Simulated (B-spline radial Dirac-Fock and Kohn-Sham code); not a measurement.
## X-ray scattering factor of Fm⁷⁰⁺

System: Fm⁷⁰⁺, configuration [Ar] 3d10 4s2.

The run's input, task.json:

```json
{"items": [{
  "Z": 100,
  "q": 70,
  "cfg": [[1, 0, 2], [2, 0, 2], [2, 1, 6], [3, 0, 2], [3, 1, 6], [3, 2, 10], [4, 0, 2]],
  "A": 257,
  "rrms": 5.8852,
  "do": ["scatter"],
  "s": [0.0, 0.06, 0.08, 0.1, 0.12, 0.15, 0.18, 0.22, 0.27, 0.33, 0.41, 0.5, 0.61, 0.75, 0.92, 1.13, 1.38, 1.7, 2.09, 2.56, 3.14, 3.85, 4.73],
  "pz": [0, 0.1, 0.14, 0.19, 0.25, 0.34, 0.47, 0.64, 0.87, 1.2, 1.6, 2.2, 3.0, 4.1, 5.6, 7.6, 10.0, 14.0, 19.0, 26.0, 36.0],
  "hv_scatter": [1000, 2000, 20000, 30000, 50000, 100000, 500000, 1000000]
}]}
```

Command: `python xray_run.py task.json out`

Model: Dirac-Fock densities. Program: a B-spline atomic structure program. f₀ is the Fourier transform of the spherical electron density, S the Waller-Hartree incoherent function, and s = sin θ/λ. The electron scattering factor follows from the Mott-Bethe formula f_e = 0.023934 Å⁻¹·(Z − f₀)/s².

```csv
s (Å⁻¹),f₀,S,f_e (Å)
0,30.000,0.000,–
0.06,29.987,0.015,465.470
0.08,29.977,0.026,261.865
0.1,29.964,0.041,167.625
0.12,29.948,0.059,116.433
0.15,29.919,0.092,74.548
0.18,29.883,0.133,51.796
0.22,29.825,0.197,34.702
0.27,29.738,0.295,23.068
0.33,29.610,0.437,15.470
0.41,29.401,0.664,10.052
0.5,29.117,0.966,6.786
0.61,28.702,1.394,4.586
0.75,28.077,2.012,3.060
0.92,27.188,2.836,2.059
1.13,25.934,3.911,1.388
1.38,24.285,5.206,0.952
1.7,22.054,6.829,0.646
2.09,19.344,8.733,0.442
2.56,16.320,10.903,0.306
3.14,13.145,13.298,0.211
3.85,10.157,15.758,0.145
4.73,7.676,18.280,0.099
```

f₀ starts at the number of electrons, 30, and has fallen to half at s ≈ 2.80 Å⁻¹. The sum of ⟨r²⟩ over the electrons is 0.4922 bohr². For an ion f_e diverges as s goes to zero, because of the net charge.

Values without a named source are computed, but for edge energies of neutral atoms, which are taken from tables.
